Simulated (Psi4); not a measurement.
Someone meant to run CCSD/STO-3G (Psi4) on trisilane (H$_{8}$Si$_{3}$), singlet, geometry from GFN2-xTB.

Psi4 was given this input:
```
memory 2 GB

molecule mol {
0 1
  Si    1.844347    0.778114   -0.032315
  Si    0.164165   -0.812706   -0.092287
  Si   -1.998435   -0.015297    0.118937
  H     3.199017    0.233124   -0.147584
  H     1.701845    1.753556   -1.117068
  H     1.816064    1.543718    1.217351
  H     0.413797   -1.824509    0.949779
  H     0.276432   -1.592490   -1.337797
  H    -2.320290    0.952466   -0.933897
  H    -2.193734    0.681556    1.393588
  H    -3.034216   -1.048978    0.054940
}

set basis sto-3g
set reference rhf
set maxiter 3

energy('ccsd')
print_variables()
```

What the program printed (banner, timings and long lists left out):

```
     A         35      35
   -------------------------
    Total      35      35
   -------------------------

  ==> Iterations <==

                        Total Energy        Delta E     RMS |[F,P]|

   @RHF iter SAD:  -858.00556465735247   -8.58006e+02   0.00000e+00
   @RHF iter   1:  -861.48012168719902   -3.47456e+00   2.72974e-03 DIIS/ADIIS
   @RHF iter   2:  -861.48821837253740   -8.09669e-03   4.06236e-04 DIIS/ADIIS
   @RHF iter   3:  -861.48842212797831   -2.03755e-04   9.34024e-05 DIIS

PsiException: Could not converge SCF iterations in 3 iterations.

  Failed to converge.

Traceback (most recent call last):
  File "psi4", line 375, in <module>
  File "<string>", line 33, in <module>
  File "site-packages/psi4/driver/driver.py", line 533, in energy
  File "site-packages/psi4/driver/procrouting/proc.py", line 871, in select_ccsd
  File "site-packages/psi4/driver/procrouting/proc.py", line 3066, in run_ccenergy
  File "site-packages/psi4/driver/procrouting/proc.py", line 2047, in scf_helper
  File "site-packages/psi4/driver/procrouting/scf_proc/scf_iterator.py", line 93, in scf_compute_energy
  File "site-packages/psi4/driver/procrouting/scf_proc/scf_iterator.py", line 86, in scf_compute_energy
  File "site-packages/psi4/driver/procrouting/scf_proc/scf_iterator.py", line 609, in scf_iterate

psi4.driver.p4util.exceptions.SCFConvergenceError: Could not converge SCF iterations in 3 iterations.

Printing out the relevant lines from the Psithon --> Python processed input file:
    ""","mol")
    core.IO.set_default_namespace("mol")
    core.set_global_option("BASIS", "sto-3g")
    core.set_global_option("REFERENCE", "rhf")
    core.set_global_option("MAXITER", 3)
--> energy('ccsd')
    print_variables()

!-----------------------------------------------------!
!                                                     !
!  Could not converge SCF iterations in 3 iterations. !
!                                                     !
!-----------------------------------------------------!
```

What went wrong, and how is it mended?

maxiter is too small. The run doesn't converge: `Could not converge SCF iterations in 3 iterations.`. Mend: leave the default.
```diff
 set reference rhf
-set maxiter 3
```
The mended run converges to -861.66999 Eh.
